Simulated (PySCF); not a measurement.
Order these species by their calculated properties.

Each SMILES stands for a single optimised conformer of the isolated species, non-relativistic unless stated. Electronic properties by PySCF.

Dipoles, sizes and rotational constants follow the conformer. The torsions of the flexible species, by atom-mapped SMILES:
- `[CH3:1][O:2][Si@H:3]([F:4])[O:5][CH2:6][CH2:7][SiH3:8]`: C1–O2–Si3–F4 -59°, O2–Si3–O5–C6 171°, Si3–O5–C6–C7 -169°, O5–C6–C7–Si8 179°
- `[CH3:1][CH2:2][O:3][Si@H:4](/[CH:5]=[CH:6]/[SiH3:7])[NH:8][CH3:9]`: C1–C2–O3–Si4 -174°, C2–O3–Si4–C5 -58°, O3–Si4–C5–C6 74°, O3–Si4–N8–C9 -175°
- `[CH3:1][CH:2]([CH3:3])[O:4][SiH2:5][O:6][SiH2:7][F:8]`: C1–C2–O4–Si5 48°, C2–O4–Si5–O6 170°, O4–Si5–O6–Si7 117°, Si5–O6–Si7–F8 44°
- `[CH3:1][C:2]1=[C:3]([Cl:4])[CH:5]=[CH:6][Si@H:7]1[CH:8]1[CH2:9][CH2:10]1`: C6–Si7–C8–C9 -41°
- `[OH:1][c:2]1[cH:3][cH:4][c:5]([O:6][CH:7]([F:8])[F:9])[o:10]1`: C4–C5–O6–C7 173°, C5–O6–C7–F8 -163°, H–O1–C2–C3 176°
- `[H]/[C:1]=[CH:2]\[C:3]([CH3:4])=[C:5](/[F:6])[C:7]#[N:8]`: C1–C2–C3–C4 0°

The conformers of `C[C@@]1(OC=O)C[C@@H]2CC[C@H]1O2`, `[SiH3]C[C@@]12C=C[C@@]3(Cl)C[C@@H]1[C@@H]23` and `C=C(C)[Si@H](C[SiH2]N)OC` aren't listed.

(1) Rank by HOMO–LUMO gap, highest first (PBE0/pcSseg-1 at GFN2-xTB geometries).
A. `Cc1cn([SiH3])cn1`
B. `C(C[SiH3])O[Si@@H](F)OC`
C. `C[C@@]1(OC=O)C[C@@H]2CC[C@H]1O2`
D. `CCO[Si@H](/C=C/[SiH3])NC`
E. `[SiH3]C[C@@]12C=C[C@@]3(Cl)C[C@@H]1[C@@H]23`

(2) Rank by dipole moment, lowest first (PBE0/pcSseg-1 at GFN2-xTB geometries).
A. `CC1=C(Cl)C=C[Si@H]1C1CC1`
B. `Cc1cn([SiH3])cn1`
C. `CC(C)O[SiH2]O[SiH2]F`
D. `CCO[Si@H](/C=C/[SiH3])NC`

(3) Give the two extremes of that set in atomic units.

(4) Rank by HOMO energy, lowest first (PBE0/pcSseg-1 at GFN2-xTB geometries).
A. `Oc1ccc(OC(F)F)o1`
B. `C=C(C)[Si@H](C[SiH2]N)OC`
C. `CO[Si@H](F)OCC[SiH3]`
D. `CCO[Si@H](/C=C/[SiH3])NC`
E. `CC(C)O[SiH2]O[SiH2]F`
F. `C[C@@]1(OC=O)C[C@@H]2CC[C@H]1O2`
G. `[SiH3]C[C@@]12C=C[C@@]3(Cl)C[C@@H]1[C@@H]23`
H. `CC1=CN([SiH3])C=N1`

(5) Rank by smallest rotational constant, highest first (GFN2-xTB).
A. `Cc1cn([SiH3])cn1`
B. `CC(C)O[SiH2]O[SiH2]F`
C. `Oc1ccc(OC(F)F)o1`
D. `[H]/[C]=C\C(C)=C(/F)C#N` [radical]
E. `CCO[Si@H](/C=C/[SiH3])NC`

(6) By how much do the two ends of that ranking differ?

## Answers

(1) B (9.24 eV), C (7.76 eV), E (6.80 eV), A (6.60 eV), D (5.80 eV).

(2) D (0.56 D), A (2.21 D), C (2.68 D), B (3.22 D).

(3) `CCO[Si@H](/C=C/[SiH3])NC`: 0.22 au; `Cc1cn([SiH3])cn1`: 1.27 au.

(4) C (-8.43 eV), E (-8.15 eV), F (-7.68 eV), B (-7.24 eV), G (-6.91 eV), D (-6.65 eV), H (-6.48 eV), A (-6.03 eV).

(5) A (1.130 GHz), D (1.063 GHz), C (0.662 GHz), B (0.489 GHz), E (0.422 GHz).

(6) By 0.708 GHz, between `Cc1cn([SiH3])cn1` and `CCO[Si@H](/C=C/[SiH3])NC`.

Timing: 10 timed runs behind this (inputs of 13 to 24 atoms) took 32 s to 3.8 min of wall time each (median 65 s), on one thread of various Arm Neoverse and Intel Xeon processors (where recorded). Some hosts were shared with other jobs, which can slow a run.
